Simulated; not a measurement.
Species: Pu2+. Configuration: [Rn] 5f6.

All-electron calculation, scalar-relativistic Kohn-Sham, r2SCAN, spin-polarised, spherical densities, finite nucleus; open shells are filled with parallel spins first (spin-orbit coupling, left out, can overturn this in heavy ions); meta-GGA in the generalised Kohn-Sham scheme; Fermi nuclear charge, rms radius 5.8948 fm. Program: a radial shooting solver on a logarithmic mesh with Libxc functionals.

Energy parts (eV):
total: -804156.54
kinetic: 953068.45
electron-nucleus: -2041307.32
Hartree: 297441.75
exchange-correlation: -13359.43

Orbitals (lengths in bohr, moments of r in powers of bohr; r(max) is where P^2 peaks):
orbital  occ.  eigenvalue (eV)    r(max)      <r^2>
1s down     1        -122322.9  0.007815  0.0002464
1s up       1        -122322.9  0.007815  0.0002464
2s down     1        -23107.95   0.04671   0.003668
2s up       1        -23107.94   0.04671   0.003668
2p down     3        -19063.34   0.04015   0.003317
2p up       3        -19063.33   0.04015   0.003317
3s up       1        -5898.820    0.1323    0.02347
3s down     1        -5897.990    0.1323    0.02347
3p up       3        -4777.936    0.1356    0.02538
3p down     3        -4777.070    0.1356    0.02538
3d up       5        -3832.188    0.1111    0.02120
3d down     5        -3831.536    0.1111    0.02120
4s up       1        -1538.730    0.2944     0.1078
4s down     1        -1538.336    0.2945     0.1079
4p up       3        -1171.530    0.3154     0.1263
4p down     3        -1171.275    0.3155     0.1264
4d up       5        -810.3670    0.3184     0.1377
4d down     5        -810.0535    0.3184     0.1377
4f up       7        -432.4192    0.2761     0.1355
4f down     7        -431.7363    0.2762     0.1354
5s up       1        -354.9457    0.6106     0.4613
5s down     1        -352.5521    0.6090     0.4579
5p up       3        -241.1700    0.6786     0.5873
5p down     3        -237.7485    0.6762     0.5821
5d up       5        -122.5301    0.7638     0.8132
5d down     5        -118.1686    0.7606     0.8071
6s up       1         -64.6909     1.298      2.245
6s down     1         -60.7767     1.306      2.328
6p up       3         -37.3274     1.554      3.425
6p down     3         -34.5643     1.574      3.592
5f up       6         -16.3040    0.9909      2.270
5f down     0         -11.9179    0.9906      2.580

The highest occupied level is 5f up at -16.304 eV. The electron density at the nucleus is 8.022e+06 e/bohr^3 (large components only). Summed over all electrons, <r^2> = 56.46 bohr^2, which gives a Langevin (diamagnetic) susceptibility term of -44.7 x 10^-6 cm^3/mol. The density falls to 0.001 e/bohr^3 at r = 3.70 bohr.

The calculation behind this took 0.5 s on one thread (processor not recorded).
